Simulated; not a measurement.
Reactions of `CCC(N)CN`.

Gas-phase electronic energies from the program, PBE0-D4/def2-TZVP geometries. CCSD(T)/CBS adds triple-zeta CCSD(T) − MP2 to the extrapolated MP2 energy (def2 sets, frozen cores). This one scheme is used for every species. DFT in def2-TZVPP. For Ge outer-core shells are correlated without core-valence functions, which leaves a few kJ/mol of doubt a bond. Scalar relativity is left out up to krypton. Each species was taken in one conformer, which may not be the lowest.

```tsv
reaction	CCSD/CBS(def2) (kJ/mol)	ωB97M-V (kJ/mol)
`CCC(N)CN` + `[OH][GeH2][F]` → `N[CH2][GeH]([OH])[F]` + `CCCN`	-13	-10
`CCC(N)CN` + `CCCS` → `CCCSCC` + `NCCN`	13	13
`CCC(N)CN` → `CC(C)(C)NN`	76	71
`CCC(N)CN` + H₂ → `NCCN` + `CC`	-53	-49
`CCC(N)CN` + `C[SiH2]F` → `NCC[SiH2]F` + `CCCN`	22	23
`CCC(N)CN` + NH₃ → `NCC(N)N` + `CC`	16	13
`CCC(N)CN` → `CC(C)(N)CN`	-15	-17
```

Task: Give the CCSD(T)/CBS values in the same order. (Best estimate.)

Result: The calculation gave: -11, 12, 74, -47, 23, 17, -17 kJ/mol.

Largest T1 diagnostic: 0.012, for `[OH][GeH2][F]`.

Wall times of runs on species here: PBE0-D4/def2-TZVP vibrational analysis (7 runs), 0.15 s to 2.9 min each. They ran on 2 to 4 threads of various AMD EPYC and Arm Neoverse processors (where recorded). Some shared hosts; development build.
